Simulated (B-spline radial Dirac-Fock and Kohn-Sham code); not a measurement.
# Satellites and hypersatellites of the K lines of Db¹³⁺

System: the Db¹³⁺ ion in the configuration [Rn] 5f6 (tabulated as the ground configuration, which this calculation does not bear out).

The computed values come from a radial atomic solver: ΔSCF Dirac-Fock with Breit, self-energy and vacuum polarisation, finite nucleus, configuration average. Each two-hole energy is an average over J within one jj subconfiguration, not an observable level; in light atoms, where LS coupling holds, the j-resolved values are not observed lines, and for a K spectator the Kα1 hypersatellite is nearly forbidden. Correlation and solid-state effects are left out.

Lines without a spectator: Kα2 (K-L2) 129854.1 eV, Kα1 (K-L3) 137328.3 eV, Kβ3 (K-M2) 152728.4 eV, Kβ1 (K-M3) 154522.0 eV. Shifts in eV with one spectator hole (a dash: not computed, or left out as unreliable):

```
spectator hole      Kα2      Kα1      Kβ3      Kβ1
        K (1s)  +1809.4  +2127.9  +2404.1  +2481.8
    L2 (2p1/2)   +279.7   +436.5        –   +694.0
    L3 (2p3/2)   +118.0   +162.9   +355.0        –
    M2 (3p1/2)        –    +78.8   +121.3   +147.6
    M3 (3p3/2)   +21.56        –    +69.9    +77.1
    M4 (3d3/2)    +4.79    +4.41        –        –
    M5 (3d5/2)    -1.68    +5.45        –        –
```
